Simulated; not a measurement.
A barrier at the coupled-cluster level

Start structure (C2H9NZn, closed shell), relaxed at PBE0-D4/def2-TZVP:

```xyz
13
angstrom
Zn -0.0641 -0.5828 -0.1268
C 1.4237 -1.2941 0.9485
C -1.6166 -0.4599 -1.3312
H 0.8006 1.8448 1.1711
N 0.1885 1.7073 0.3758
H 1.2810 -1.0676 2.0110
H 1.5358 -2.3774 0.8600
H 2.3754 -0.8418 0.6484
H -2.4827 -0.0343 -0.8125
H -1.9225 -1.4297 -1.7313
H -1.4017 0.1923 -2.1847
H 0.5872 2.2051 -0.4116
H -0.7046 2.1380 0.5833
```

The step: C₂H₆Zn ([CH3][Zn][CH3]) + NH₃ → CH₅NZn ([CH3][Zn][NH2]) + CH₄; bonds formed: Zn1–N5, C2–H4; bonds broken: Zn1–C2, H4–N5. Basis: def2-TZVPP and def2-QZVPP; cores frozen in the correlated methods. The 3s and 3p shells of Cu and Zn are frozen; filled d shells are correlated. Extrapolation: Hartree–Fock as exp(−7.88 √X), correlation as X^−2.97. Energies below are by CCSD(T) at an estimated basis limit (MP2 extrapolated from triple and quadruple zeta, plus CCSD(T) − MP2 in triple zeta).

(1) What are the electronic barrier and the energy of the step, from the start structure to the end structure? (An estimate is asked for; the value comes from the calculation.)

No T1 diagnostic of these runs exceeds 0.014. The end structure is not quite a true minimum (one mode of 45i cm⁻¹).

Answers

(1) The calculation gives: Barrier 1.581 eV; step energy -0.101 eV (downhill); reverse barrier, their difference, 1.682 eV. Barrier and step energy count from the start structure, the reverse barrier from the end structure.

The saddle point: One imaginary mode of 1509i cm⁻¹.
```
  pair  start (Å)  saddle (Å)  end (Å)
Zn1–N5       2.36        2.00     1.83
 C2–H4       3.21        1.44     1.09
Zn1–C2       1.97        2.27     3.54
 H4–N5       1.01        1.31     2.89
```

Zero-point energy (harmonic, PBE0-D4): ZPE is 2.915 eV at the start and 2.770 eV at the saddle, so the barrier goes from 1.581 to 1.437 eV.

The step is the kind of exchange with an N–H group that builds nitride films in atomic layer and chemical vapour deposition.

Labels in which every atom is bracketed show which atoms are joined, not bond orders.

For scale, one of the runs: CCSD(T)/def2-TZVPP, 283 basis functions, launched by `dft run in.yaml --threads 8 --pin off --events-out ev --progress --plain --max-ram 19148MiB`. Hardware: 8 CPU threads of an Arm Neoverse V1, shared host. Wall time 3.3 min; peak host memory 8.4 GiB.
